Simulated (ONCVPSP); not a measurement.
Po: ONCV pseudisation with PBEsol, scalar-relativistic reference atom.

Input for ONCVPSP 4.0.1:

```
# ATOM AND REFERENCE CONFIGURATION
# atsym  z   nc   nv     iexc    psfile
  Po 84.00   13    2  -116133      upf
#
#   n    l    f
    1    0    2.00
    2    0    2.00
    2    1    6.00
    3    0    2.00
    3    1    6.00
    3    2   10.00
    4    0    2.00
    4    1    6.00
    4    2   10.00
    4    3   14.00
    5    0    2.00
    5    1    6.00
    5    2   10.00
    6    0    2.00
    6    1    2.00
#
# PSEUDOPOTENTIAL AND OPTIMIZATION
# lmax
    1
#
#   l,   rc,      ep,       ncon, nbas, qcut
    0    1.90    0.00    4    8    3.80
    1    2.15    0.00    4    7    4.40
#
# LOCAL POTENTIAL
# lloc, lpopt,  rc(5),   dvloc0
    4    5    1.35    2.00
#
# VANDERBILT-KLEINMAN-BYLANDER PROJECTORs
# l, nproj, debl
    0    2    3.40
    1    3    1.10
#
# MODEL CORE CHARGE
# icmod, fcfact, rcfact
    0    0.00    0.00
#
# LOG DERIVATIVE ANALYSIS
# epsh1, epsh2, depsh
   -3.00    5.00    0.02
#
# OUTPUT GRID
# rlmax, drl
    6.00    0.01
#
# TEST CONFIGURATIONS
# ncnf
    4
# nvcnf
#   n    l    f
    2
    6    0    2.00
    6    1    4.00
#
    2
    6    0    2.00
    6    1    3.00
#
    2
    6    0    2.00
    6    1    1.00
#
    2
    6    0    1.00
    6    1    4.00
#
```

Command:

```bash
oncvpsp.x < Po.dat > Po.out
```

Output (shortened: citation, most of the input echo, consistency checks and plot data are left out):

```
ONCVPSP  (Optimized Norm-Conservinng Vanderbilt PSeudopotential)
scalar-relativistic version 4.0.1

#   n    l    f        energy (Ha)
    1    0    2.00    -3.4278877E+03
    2    0    2.00    -6.1923449E+02
    2    1    6.00    -5.2821132E+02
    3    0    2.00    -1.5079593E+02
    3    1    6.00    -1.2489318E+02
    3    2   10.00    -9.9313062E+01
    4    0    2.00    -3.5577535E+01
    4    1    6.00    -2.7094617E+01
    4    2   10.00    -1.7536926E+01
    4    3   14.00    -7.0424201E+00
    5    0    2.00    -6.9941023E+00
    5    1    6.00    -4.5764363E+00
    5    2   10.00    -1.8917571E+00
    6    0    2.00    -1.2521122E+00
    6    1    2.00    -7.7972766E-01

Reference configufation results
  iterations    22
  all-electron total energy (Ha)   -2.21859317D+04

Begin loop to  construct optimized pseudo wave functions
and semi-local pseudopoentials for all angular momenta

   Wellstate for l =  0  n =  8
     eigenvalue =   2.1479
     asymptotic potential =   2.6479
     half-point radius =  3.0661

Calculating optimized projector #   1

 for l=   0

    Fraction of norm inside rc  0.491453
    Optimizing pswf for qcut=   3.80 a_B^-1,  ecut=   7.24 Ha
    Residual kinetic energy error=  2.10D-03 Ha
 ERROR pspot:  first pseudo wave function has node,          program will stop
 ERROR pspot: try changing psp parameters for this l
```

The run stopped because the optimised pseudo-wave of the first projector has a node, so the radial equation cannot be inverted for a potential.

The run took about 0.25 s on one core of a shared server CPU.
